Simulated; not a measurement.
The numbers below are computed, except where a source is named.
Fm XXIX, 72 electrons, occupied as [Xe] 4f14 5d4. Code: a radial shooting solver on a logarithmic mesh with Libxc functionals. Model: scalar-relativistic Kohn-Sham, HCTH/407, spin-polarised, spherical densities, finite nucleus; open shells are filled with parallel spins first (spin-orbit coupling, left out, can overturn this in heavy ions); Fermi nuclear charge, rms radius 5.89 fm (estimated from 0.836 A^(1/3) + 0.57 fm).

Normalised radial functions P(r) = r R(r), r in bohr:

```
   r/bohr * 5s up, o 5d down (the largest magnitude, 1.68, reaches the edge; | marks zero, & curves that meet)
 0.000973                             o  *
 0.001115                             o   *
 0.001277                             o   *
 0.001452                             o   *
 0.001663                             o   *
 0.001905                             o    *
 0.002165                             o    *
 0.002481                             o    *
 0.002842                             o    *
  0.00323                             o     *
 0.003701                             o     *
  0.00424                             o     *
 0.004819                             o     *
 0.005521                             o    *
 0.006326                             o    *
  0.00719                             o    *
 0.008237                             o   *
 0.009437                             o  *
  0.01073                             o *
  0.01229                             |&
  0.01408                            *|o
    0.016                           * |o
  0.01833                         *   |o
    0.021                       *     | o
  0.02387                      *      | o
  0.02735                     *       |  o
  0.03133                     *       |   o
  0.03561                     *       |    o
   0.0408                      *      |     o
  0.04674                         *   |      o
  0.05312                            *|        o
  0.06086                             |  *      o
  0.06973                             |      *  o
  0.07925                             |         *o
   0.0908                             |         o *
    0.104                             |       o  *
   0.1182                             |    o  *
   0.1355                             |o *
   0.1552                         &   |
   0.1764                   *o        |
   0.2021              * o            |
   0.2315             *o              |
   0.2631               o*            |
   0.3015                   o    *    |
   0.3454                          o  |     *
   0.3925                             |    o         *
   0.4497                             |            o         *
   0.5152                             |                   o      *
   0.5856                             |                       o *
   0.6709                             |                    *  o
   0.7686                             |              *     o
   0.8736                             |        *      o
    1.001                             |    *     o
    1.147                             | *   o
    1.303                             |* o
    1.493                             *o
    1.711                             &
    1.944                             &
    2.228                             &
```

5s up: eigenvalue -1151.3 eV, 4 radial nodes at r = 0.0131, 0.0553, 0.144, 0.322 bohr, <r> = 0.543 bohr, 90 % of the charge inside 0.758 bohr. 5d down (empty): eigenvalue -809.85 eV, 2 radial nodes at r = 0.138, 0.365 bohr, <r> = 0.649 bohr, 90 % of the charge inside 0.920 bohr.

Time and hardware: the run behind this took 0.6 s of wall time on one thread (processor not recorded).
